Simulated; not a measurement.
The numbers below are computed, except where a source is named.
Task: Isoelectronic series with 8 electrons, all held in the configuration [He] 2s2 2p4, which need not be the ground one along the series. Level of theory: Dirac Kohn-Sham, PBE, spin-unpolarised, spherical densities, point nucleus; open shells fill j = l - 1/2 first (a radial shooting solver on a logarithmic mesh with Libxc functionals). Total energies (hartree) and orbital eigenvalues (eV):

| ion | E (hartree) | 2p3/2 | 2p1/2 | 2s1/2 |
|---|---|---|---|---|
| O | -75.00273 | -9.0132 | -9.0498 | -23.9561 |
| S8+ | -366.29965 | -359.0105 | -360.5094 | -409.2824 |
| Cr16+ | -885.86824 | -1147.583 | -1157.421 | -1241.116 |
| Ge24+ | -1639.07940 | -2373.773 | -2409.225 | -2529.292 |
| Zr32+ | -2634.17961 | -4039.950 | -4134.362 | -4292.937 |
| Cd40+ | -3882.67765 | -6149.808 | -6359.454 | -6559.497 |
| Ba48+ | -5400.0923 | -8708.234 | -9121.015 | -9366.507 |
| Gd56+ | -7207.1000 | -11721.31 | -12468.26 | -12764.51 |
| Hf64+ | -9331.3062 | -15196.33 | -16467.48 | -16821.63 |
| Hg72+ | -11810.0617 | -19141.86 | -21209.06 | -21630.81 |
| Ra80+ | -14695.1534 | -23567.67 | -26819.10 | -27322.03 |
| Cm88+ | -18061.1268 | -28484.76 | -33480.05 | -34083.91 |
| Rf96+ | -22021.3892 | -33905.12 | -41470.54 | -42205.68 |

Estimate the row of Cn104+.

Result: E (hartree) -26763.4138; 2p3/2 -39841.12; 2p1/2 -51251.87; 2s1/2 -52169.15.

Cost: 14 timed runs behind this took 0.04 to 0.05 s of wall time each (median 0.04 s), on one thread (processor not recorded).
